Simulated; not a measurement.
Geometry (Å), basis cc-pVTZ:
```xyz
5

B     -0.63828     0.19446     0.00070
N      0.63078    -0.32100    -0.00355
H     -1.61807    -0.55360    -0.02142
H     -0.93313     1.40011     0.02575
H      1.32712     0.42819     0.01699
```

Output of a run of the program:

```
WARN dft: RAYON_NUM_THREADS=1 ignored (pool sized by the plan → 1); use --threads N
Functional definition: PBE
integrals: 0.05 GiB planned
585 factors; integrals over basis functions are off by at most 1.4e-3 eV
mean field: 0.27 GiB planned
mean field evaluation 1: about -2211.6895 eV, gradient 2.2e1 eV
mean field evaluation 2: about -2211.6875 eV, gradient 2.2e1 eV
mean field evaluation 4: about -2212.7446 eV, gradient 1.1e1 eV
mean field evaluation 8: about -2213.0757 eV, gradient 3.0e-1 eV
mean field evaluation 16: about -2213.0760 eV, gradient 6.9e-6 eV
mean field -2213.07598735 eV, -81.3290424584 hartree, gradient 6.9e-6 eV, S^2 0.000000; 0 other end points of the search recorded, 0 dependent functions left out
2 core orbitals not correlated
reference -2200.51940608 eV, -80.8675966077 hartree; 6, 6 occupied and 94, 94 virtual orbitals, 585 factors
Total energy: -2216.15911523 eV, -81.4423453182 hartree
```

Write an input that produces this run.

One answer among several that fit: 
Input:
```yaml
crystal:
  periodic: [false, false, false]
  atoms:
    - {symbol: B, position_ang: [-0.63828070, 0.19445736, 0.00069969]}
    - {symbol: N, position_ang: [0.63078365, -0.32099861, -0.00354644]}
    - {symbol: H, position_ang: [-1.61807449, -0.55359993, -0.02141969]}
    - {symbol: H, position_ang: [-0.93312821, 1.40011256, 0.02575142]}
    - {symbol: H, position_ang: [1.32712062, 0.42819083, 0.01699493]}
basis:
  gaussian:
    orbitals: cc-pVTZ
hamiltonian:
  xc: pbe
total_charge: -1
magnetization: {spin_polarized: false}
correlation: {method: rpa, electrons: outside_noble_gas}
```
